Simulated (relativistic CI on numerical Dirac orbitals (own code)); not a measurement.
# Forbidden transitions in Fl XL

Method of calculation: Dirac-Coulomb-Breit CI, KLI orbitals optimised for each configuration, model QED, unscaled Slater integrals (own radial code, finite nucleus).

Configurations in the expansion (outside the closed core [Kr] 4d10 4f14): 5s²5p⁶5d⁷, 5s²5p⁶5d⁶5f, 5s²5p⁵5d⁸, 5s²5p⁴5d⁹, 5s²5p⁶5d⁶5g, 5s²5p⁶5d⁶6s, 5s5p⁶5d⁸, 5s²5p⁶5d⁵5f6s, 5s²5p⁶5d⁶6p, 5s²5p⁶5d⁵6s², 5p⁶5d⁹, 5s²5p⁶5d⁶6d, 5s²5p⁶5d⁵6p², 5s5p⁵5d⁹, 5s²5p⁶5d⁶7s, 5s5p⁶5d⁶6s². Levels of other configurations are missing.

| λ vac (nm) | Lower | Upper | Type | A (s⁻¹) | log gf |
| --- | --- | --- | --- | --- | --- |
| 5.5196 | 5s²5p⁶5d⁷ ⁴F9/2 [1] | 5s²5p⁶5d⁶5f ⁴H°13/2 [37] | M2 | 9.52e+04 | -6.22 |
| 5.6295 | 5s²5p⁶5d⁷ ²H11/2 [9] | 5s²5p⁶5d⁶5f ²K°15/2 [117] | M2 | 7.66e+04 | -6.24 |
| 5.6597 | 5s²5p⁶5d⁷ ²H11/2 [9] | 5s²5p⁶5d⁶5f ⁶H°15/2 [111] | M2 | 2.67e+04 | -6.69 |
| 23.393 | 5s²5p⁶5d⁷ ⁴P3/2 [6] | 5s²5p⁶5d⁷ ²D5/2 [18] | M1 | 5.34e+04 | -5.58 |
| 23.738 | 5s²5p⁶5d⁷ ²P3/2 [2] | 5s²5p⁶5d⁷ ²D3/2 [12] | M1 | 8.48e+04 | -5.54 |
| 23.768 | 5s²5p⁶5d⁷ ⁴P5/2 [7] | 5s²5p⁶5d⁷ ²D5/2 [18] | M1 | 3.34e+05 | -4.77 |
| 25.059 | 5s²5p⁶5d⁷ ²D5/2 [3] | 5s²5p⁶5d⁷ ²D3/2 [12] | M1 | 2.23e+05 | -5.08 |
| 25.304 | 5s²5p⁶5d⁷ ⁴F9/2 [1] | 5s²5p⁶5d⁷ ²F7/2 [10] | M1 | 3.56e+04 | -5.56 |
| 25.618 | 5s²5p⁶5d⁷ ²F7/2 [10] | 5s²5p⁶5d⁷ ²D5/2 [18] | M1 | 1.26e+05 | -5.13 |
| 25.833 | 5s²5p⁶5d⁷ ⁴F7/2 [4] | 5s²5p⁶5d⁷ ²G7/2 [17] | M1 | 2.63e+05 | -4.68 |
| 26.058 | 5s²5p⁶5d⁷ ²F5/2 [11] | 5s²5p⁶5d⁷ ²D5/2 [18] | M1 | 3.28e+05 | -4.70 |
| 26.335 | 5s²5p⁶5d⁷ ⁴F9/2 [1] | 5s²5p⁶5d⁷ ²H11/2 [9] | M1 | 4.60e+04 | -5.24 |
| 26.744 | 5s²5p⁶5d⁷ ⁴F5/2 [13] | 5s²5p⁶5d⁷ ²D3/2 [19] | M1 | 1.37e+06 | -4.23 |
| 26.788 | 5s²5p⁶5d⁶5f ²I°13/2 [29] | 5s²5p⁶5d⁶5f ²K°15/2 [93] | M1 | 5.39e+04 | -5.03 |
| 26.902 | 5s²5p⁶5d⁷ ²P3/2 [2] | 5s²5p⁶5d⁷ ²F5/2 [11] | M1 | 3.45e+04 | -5.65 |
| 27.257 | 5s²5p⁶5d⁷ ⁴F9/2 [5] | 5s²5p⁶5d⁷ ²G7/2 [17] | M1 | 3.56e+05 | -4.50 |
| 27.477 | 5s²5p⁶5d⁷ ⁴P3/2 [14] | 5s²5p⁶5d⁷ ²D3/2 [19] | M1 | 7.08e+05 | -4.49 |
| 27.573 | 5s²5p⁶5d⁷ ⁴F9/2 [5] | 5s²5p⁶5d⁷ ²H9/2 [16] | M1 | 5.11e+05 | -4.24 |
| 28.138 | 5s²5p⁶5d⁷ ⁴P3/2 [6] | 5s²5p⁶5d⁷ ⁴P1/2 [15] | M1 | 2.62e+05 | -5.21 |
| 28.238 | 5s²5p⁶5d⁷ ⁴F9/2 [1] | 5s²5p⁶5d⁷ ⁴F9/2 [5] | M1 | 5.35e+05 | -4.19 |
| 28.267 | 5s²5p⁶5d⁷ ⁴F7/2 [4] | 5s²5p⁶5d⁷ ⁴F5/2 [13] | M1 | 1.40e+06 | -4.00 |
| 28.611 | 5s²5p⁶5d⁷ ²D5/2 [3] | 5s²5p⁶5d⁷ ²F5/2 [11] | M1 | 1.94e+05 | -4.85 |
| 28.724 | 5s²5p⁶5d⁷ ⁴P1/2 [15] | 5s²5p⁶5d⁷ ²D3/2 [19] | M1 | 1.21e+05 | -5.22 |
| 28.893 | 5s²5p⁶5d⁷ ²P1/2 [8] | 5s²5p⁶5d⁷ ⁴P1/2 [15] | M1 | 8.27e+05 | -4.68 |
| 29.038 | 5s²5p⁶5d⁶5f ⁴H°13/2 [37] | 5s²5p⁶5d⁶5f ²K°15/2 [117] | M1 | 1.25e+05 | -4.60 |
| 29.162 | 5s²5p⁶5d⁷ ²D5/2 [3] | 5s²5p⁶5d⁷ ²F7/2 [10] | M1 | 7.68e+04 | -5.11 |
| 29.447 | 5s²5p⁶5d⁷ ⁴P3/2 [6] | 5s²5p⁶5d⁷ ⁴P3/2 [14] | M1 | 7.23e+05 | -4.43 |
| 29.648 | 5s²5p⁶5d⁷ ²P3/2 [2] | 5s²5p⁶5d⁷ ²P1/2 [8] | M1 | 6.38e+05 | -4.77 |
| 29.666 | 5s²5p⁶5d⁷ ²H11/2 [9] | 5s²5p⁶5d⁷ ²H9/2 [16] | M1 | 3.11e+05 | -4.39 |
| 29.875 | 5s²5p⁶5d⁷ ²P3/2 [2] | 5s²5p⁶5d⁷ ⁴P5/2 [7] | M1 | 2.59e+05 | -4.68 |
| 29.922 | 5s²5p⁶5d⁷ ²D3/2 [12] | 5s²5p⁶5d⁷ ²D5/2 [18] | M1 | 2.45e+05 | -4.70 |
| 29.947 | 5s²5p⁶5d⁷ ⁴F9/2 [1] | 5s²5p⁶5d⁷ ⁴F7/2 [4] | M1 | 8.63e+05 | -4.03 |
| 30.043 | 5s²5p⁶5d⁶5f ⁴I°15/2 [40] | 5s²5p⁶5d⁶5f ²K°15/2 [117] | M1 | 1.03e+05 | -4.65 |
| 30.043 | 5s²5p⁶5d⁷ ⁴P5/2 [7] | 5s²5p⁶5d⁷ ⁴P3/2 [14] | M1 | 6.77e+05 | -4.44 |
| 30.337 | 5s²5p⁶5d⁷ ⁴P3/2 [6] | 5s²5p⁶5d⁷ ⁴F5/2 [13] | M1 | 1.87e+05 | -4.81 |
| 30.489 | 5s²5p⁶5d⁷ ²P3/2 [2] | 5s²5p⁶5d⁷ ⁴P3/2 [6] | M1 | 4.21e+05 | -4.63 |
| 30.691 | 5s²5p⁶5d⁷ ²F7/2 [10] | 5s²5p⁶5d⁷ ²G7/2 [17] | M1 | 1.43e+05 | -4.79 |
| 30.897 | 5s²5p⁶5d⁶5f ²I°13/2 [29] | 5s²5p⁶5d⁶5f ⁴K°15/2 [69] | M1 | 7.46e+04 | -4.77 |
| 30.924 | 5s²5p⁶5d⁶5f ⁴I°15/2 [40] | 5s²5p⁶5d⁶5f ⁶H°15/2 [111] | M1 | 4.95e+05 | -3.95 |
| 30.971 | 5s²5p⁶5d⁷ ⁴P5/2 [7] | 5s²5p⁶5d⁷ ⁴F5/2 [13] | M1 | 8.66e+04 | -5.13 |
| 31.093 | 5s²5p⁶5d⁷ ²F7/2 [10] | 5s²5p⁶5d⁷ ²H9/2 [16] | M1 | 7.36e+04 | -4.97 |
| 31.325 | 5s²5p⁶5d⁷ ²F5/2 [11] | 5s²5p⁶5d⁷ ²G7/2 [17] | M1 | 1.26e+05 | -4.83 |
| 31.997 | 5s²5p⁶5d⁷ ²D5/2 [3] | 5s²5p⁶5d⁷ ⁴P5/2 [7] | M1 | 2.62e+05 | -4.62 |
| 32.702 | 5s²5p⁶5d⁷ ²D5/2 [3] | 5s²5p⁶5d⁷ ⁴P3/2 [6] | M1 | 4.69e+05 | -4.52 |
| 35.506 | 5s²5p⁶5d⁷ ²D5/2 [3] | 5s²5p⁶5d⁷ ⁴F7/2 [4] | M1 | 9.24e+04 | -4.85 |

Terms are leading LS components. Brackets give the number of a level in order of energy, since labels repeat. The list gives strong lines, with weight on those to low levels, among the lowest 200 of 2878 levels, so that lines to higher ones, which can be the strongest, are missing. Levels whose partners in the same complex of configurations lie outside the list can be far off, and so can their lines. Rates are taken at the computed energies, electric ones in the length gauge.

At this charge energies of transitions that change n are usually good to better than 1 %, and those within a shell (Δn = 0) to a few per cent. Terms inside the open d or f shell come out 10 to 20 % too wide with unscaled integrals.

LS names give the leading component of a level, which can be under half, so a name can repeat, a term be missing and a line seem to break the LS rules.

The run behind this took 2.9 s (wall time) on one thread (processor not recorded).
